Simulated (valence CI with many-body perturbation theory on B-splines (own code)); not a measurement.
Hyperfine factors and g values of Cf LIX

Computed by relativistic CI+MBPT: four valence electrons over a frozen Dirac-Fock core [Kr], radial functions for each j: 9 s, 9 p, 10 d, 8 f, 5 g, 3 h, 1 i, with the one-electron correlation potential Σ1, the two-electron term Σ2, the three-electron term Σ3, Breit, model QED; selected CI, second order for the rest (own B-spline code, finite nucleus).

The last digits are not significant, and no measured levels were compared; by estimate large intervals hold to a few tenths of a per cent, small ones and those within an open d or f shell to about a per cent. The list stops below the first excitations out of the core. Only levels of the ground parity were solved; by the run's estimate the other parity begins above the list, which can be wrong where configurations are misplaced.

A/g_I is the dipole constant over the nuclear g factor μ/I (μ in nuclear magnetons, uniformly magnetised nucleus), B/Q the quadrupole constant per barn. Both hold the static response of the core; the bare values leave it out. Large factors of s and p1/2 electrons are usually good to 5 to 10 %; those of open d and f shells near neutrality can be off by tens of per cent, and small factors of p3/2, d and f electrons come from cancelling terms and can be off by a factor of two or in sign, in half-filled shells by more. B is blank for J = 1/2, where it vanishes, and for nearly pure S terms. Energies count from the lowest level. Levels with J = 0 are left out.

Levels are named by their leading jj configuration (3d3/2^4 stands for four electrons in 3d with j = 3/2), which in mixed levels can hold well under half, so a name can repeat and another be missing. Letters in brackets count levels of one name in rising energy.

```tsv
Level	E (cm⁻¹)	g	A/g_I (MHz)	A/g_I bare	B/Q (MHz/b)	B/Q bare
(4d3/2^3 4d5/2) J=1	606550	1.493	-11300	-8220	14300	13700
(4d3/2^3 4d5/2) J=4	665870	1.050	51900	52100	555	-203
(4d3/2^3 4d5/2) J=2	682670	1.170	35000	36000	62200	60200
(4d3/2^3 4d5/2) J=3	696050	1.090	46900	47400	49300	47500
(4d3/2^2 4d5/2^2) J=2 [a]	1251700	1.345	5910	7940	27600	26700
(4d3/2^2 4d5/2^2) J=4 [a]	1271500	1.131	40700	41400	-25100	-24700
(4d3/2^2 4d5/2^2) J=3 [a]	1278200	1.195	30300	31400	9290	8900
(4d3/2^2 4d5/2^2) J=5	1297300	1.082	46200	46600	43300	41700
(4d3/2^2 4d5/2^2) J=6	1314100	1.063	49800	50000	56100	53900
(4d3/2^2 4d5/2^2) J=1	1321400	1.024	57900	57900	10700	10300
(4d3/2^2 4d5/2^2) J=3 [b]	1331900	1.039	54800	54900	8130	7840
(4d3/2^2 4d5/2^2) J=4 [b]	1340000	1.032	53400	53400	-8370	-7800
(4d3/2^2 4d5/2^2) J=2 [b]	1346700	1.063	49400	49600	29400	28500
(4d3/2^2 4d5/2^2) J=2 [c]	1405100	0.956	66600	66100	-9460	-9300
(4d3/2^2 4d5/2^2) J=4 [c]	1428200	1.168	35200	36200	82200	79400
(4d3/2^2 4d5/2^2) J=2 [d]	1490500	1.078	49100	49400	-39700	-38200
```

Timing: the run behind this took 2 min of wall time on one thread of Intel Xeon Platinum 8488C (Sapphire Rapids). The host was shared with other jobs, which can slow a run.
